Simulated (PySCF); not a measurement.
Delta-SCF ions had no search for a lower state. Excitations are Tamm–Dancoff values on a coarser integration grid. The basis has no diffuse functions, so Rydberg states are missing or too high.

Z-matrix (Å, degrees):
```
Al
N 1 1.7821
C 2 1.4506 1 124.14
H 3 1.1004 2 111.12 1 -0.07
H 3 1.1086 4 107.48 2 -122.44
H 3 1.1088 4 107.69 5 -114.96
C 2 1.4510 3 112.59 4 -177.94
H 7 1.1004 2 111.34 3 175.88
H 7 1.1086 8 107.26 2 122.02
H 7 1.1093 8 107.60 9 114.67
N 1 1.7821 2 123.38 3 159.53
C 11 1.4506 1 124.14 2 159.55
H 12 1.1004 11 111.12 1 0.02
H 12 1.1087 13 107.48 11 -122.43
H 12 1.1089 13 107.69 14 -114.96
C 11 1.4510 12 112.59 13 -177.92
H 16 1.1004 11 111.34 12 175.89
H 16 1.1086 17 107.26 11 122.02
H 16 1.1094 17 107.60 18 114.67
I 1 2.4958 2 118.32 3 -20.45
```
Charge 0, spin multiplicity 1.

What is the computed vertical ionisation energy (Delta-SCF), brightest of the four lowest singlets (TDA) and HOMO–LUMO gap (M06-2X/def2-TZVP // B3LYP-D3(BJ)/def2-SVP (PySCF 2.14.0))?


```
Item                                          Result
-------------------------------------------  -------
vertical ionisation energy (Delta-SCF)       8.23 eV
brightest of the four lowest singlets (TDA)  5.62 eV
HOMO–LUMO gap                                7.87 eV
```
